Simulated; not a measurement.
Neutral protactinium inside a hard spherical wall (all orbitals vanish at R), configuration held at [Rn] 5f2 6d1 7s2 and not refilled when levels cross. Method: scalar-relativistic Kohn-Sham, r2SCAN, spin-polarised, spherical densities, finite nucleus; open shells are filled with parallel spins first (spin-orbit coupling, left out, can overturn this in heavy ions); meta-GGA in the generalised Kohn-Sham scheme; Fermi nuclear charge, rms radius 5.6995 fm; computed with a radial shooting solver on a logarithmic mesh with Libxc functionals. Eigenvalues in eV for spin up, with the zero of energy where the potential of the charges vanishes at infinity; a dash marks a level that is unbound or too diffuse for the functional's potential to be trusted. A positive occupied level is held by the wall or, in an anion where self-interaction has pushed it up, behind a barrier. The pressure on the wall is -dE/dV.

R (bohr)  E (hartree)  kinetic (hartree)    e(6p)   e(7s)   e(6d)   e(5f)  e(7p, empty)  e(7d, empty)  pressure (GPa)
free      -27193.8328          31802.071  -23.729  -4.495  -2.735  -2.703        -1.138             -               0
20        -27193.8328          31802.071  -23.729  -4.495  -2.735  -2.703        -1.137         0.833        < 0.0001
12        -27193.8324          31802.075  -23.696  -4.471  -2.707  -2.670        -1.042         2.244         0.00619
7         -27193.7773          31802.419  -22.325  -3.152  -1.461  -1.269         1.624         9.783            2.55
6         -27193.6846          31802.867  -21.145  -1.540  -0.231  -0.012         4.498        15.530            9.50
3.5       -27191.1716          31813.453   -9.243  27.626  16.455  13.528        46.427        76.383             729
3         -27188.1269          31825.264    0.631  55.176  31.105  23.616        81.169        120.03            2390
2.5       -27180.3330          31853.181   22.272  113.94  62.571  42.470        151.32        203.41            9300
2         -27157.2427          31930.633   79.415  253.49  140.15  82.434        310.51        382.68           46600
1.5       -27070.6071          32198.405   272.61  650.97  371.09  190.43        745.56        846.36          349000

Timing: 10 timed runs behind this took 0.34 to 0.55 s of wall time each (median 0.47 s), on one thread (processor not recorded).
